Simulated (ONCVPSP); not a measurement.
What one change does to a pseudopotential (Po (Z = 84), ONCV)

ONCVPSP 4.0.1 input, shortened (lines: element, Z, core and valence counts, functional; n l f; lmax; l rc ep ncon nbas qcut; lloc lpopt rc5 dvloc0; l nproj debl; icmod fcfact rcfact), LDA (Perdew-Wang 92), scalar-relativistic:

```
  Po 84.00   12    3  -001012      upf
    1    0    2.00
    2    0    2.00
    2    1    6.00
    3    0    2.00
    3    1    6.00
    3    2   10.00
    4    0    2.00
    4    1    6.00
    4    2   10.00
    4    3   14.00
    5    0    2.00
    5    1    6.00
    5    2   10.00
    6    0    2.00
    6    1    3.50
    2
    0    1.45    0.00    3    7    4.00
    1    2.40    0.00    4    8    3.90
    2    1.45    0.00    4    9   12.10
    0    5    1.45    0.00
    0    0    1.40
    1    2    2.50
    2    2    0.90
    3    5.00    1.10
```

In the d channel the program set the typed energies aside and used -1.376, 0.250 Ha.

Change: s: qcut 2.6.

Cutoffs: the cutoffs (Ha) at which the residual kinetic energy of the hardest occupied pseudo-wave falls to 1 and 0.1 mHa per electron; they do not see the model core or the augmentation charge, which bear on the density cutoff. Errors are all-electron minus pseudo energies relative to the spin-unpolarised reference configuration.

Predict the effect on cutoff, ghosts and configuration errors.

The potential gets softer (72 Ha and 86 Ha → 63 Ha and 82 Ha); the errors of the 4 common tests hardly move; neither file shows a bound ghost. The waves are optimised to have the least kinetic energy above qcut, so the cutoff follows it (qcut²/2 in Ha).

| quantity | base | changed |
| --- | --- | --- |
| cutoff, loose | 72 Ha | 63 Ha |
| cutoff, tight | 86 Ha | 82 Ha |
| loose cutoff by channel | s 72 Ha, p 6.3 Ha, d 28 Ha | s 63 Ha, p 6.3 Ha, d 28 Ha |
| bound ghosts | none | none |
| GHOST(+) flags under 300 eV | none | none |
| error for 5d10 6s2 6p4, meV [ΔE -3.79 eV] | +1.9 | +1.9 |
| error for 5d10 6s2 6p3, meV [ΔE 5.64 eV] | -2.6 | -2.6 |
| error for 5d10 6s2 6p2, meV [ΔE 22.92 eV] | -9.3 | -9.3 |
| error for 5d9 6s2 6p5, meV [ΔE 25.51 eV] | -189 | -184 |
| s: phases at 1.47 bohr within 0.05 rad from the reference energy up to (Ha; the scan ends near 5) | 0.0 | -0.0 |
| p: phases at 2.43 bohr within 0.05 rad from the reference energy up to (Ha; the scan ends near 5) | 3.0 | 3.0 |
| d: phases at 1.47 bohr within 0.05 rad from the reference energy up to (Ha; the scan ends near 5) | 4.2 | 4.2 |
| rms error of d²Exc/dni dnj with the model core, mHa | 2.60 | 2.59 |

The phases are scanned on a grid, which can step over a narrow ghost, so a range of agreement may be shorter than given.

Run times: two timed runs behind this took 4.2 s of wall time each, on one thread (processor not recorded).
